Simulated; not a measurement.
Results of a calculation; reference values are marked as such.
Ne4+, 6 electrons, occupied as [He] 2s1.75 2p2 3p0.25 (fractional occupations, a model configuration). Code: a radial shooting solver on a logarithmic mesh with Libxc functionals. Model: non-relativistic Kohn-Sham, OLYP, spin-polarised, spherical densities, point nucleus; open shells are filled with parallel spins first.

Radial electron density D(r) = 4 pi r^2 rho(r):

```
   r/bohr * D(r) (the largest magnitude, 10.9, reaches the edge; | marks zero)
  0.01775 |        *
  0.02002 |          *
  0.02239 |            *
  0.02504 |              *
  0.02824 |                 *
  0.03158 |                    *
  0.03533 |                        *
  0.03983 |                            *
  0.04455 |                                *
  0.05023 |                                    *
  0.05618 |                                        *
  0.06284 |                                            *
  0.07085 |                                                *
  0.07925 |                                                   *
  0.08936 |                                                     *
  0.09995 |                                                      *
   0.1118 |                                                      *
    0.126 |                                                    *
    0.141 |                                                 *
   0.1577 |                                            *
   0.1778 |                                       *
   0.1989 |                                 *
   0.2242 |                            *
   0.2508 |                        *
   0.2805 |                     *
   0.3163 |                   *
   0.3538 |                   *
   0.3957 |                     *
   0.4461 |                       *
    0.499 |                         *
   0.5626 |                          *
   0.6293 |                         *
   0.7039 |                       *
   0.7936 |                    *
   0.8877 |                *
    1.001 |           *
    1.119 |       *
    1.252 |    *
    1.412 |  *
    1.579 | *
    1.766 |*
    1.991 |*
    2.228 |*
    2.511 |*
    2.809 *
    3.142 *
    3.543 *
    3.963 *
    4.432 *
    4.997 *
    5.589 *
```

D(r) has 2 maxima, at r = 0.102, 0.576 bohr, and minima at 0.332 bohr, inside which lie 2.21 electrons.

Time and hardware: the run behind this took 0.07 s of wall time on one thread (processor not recorded).
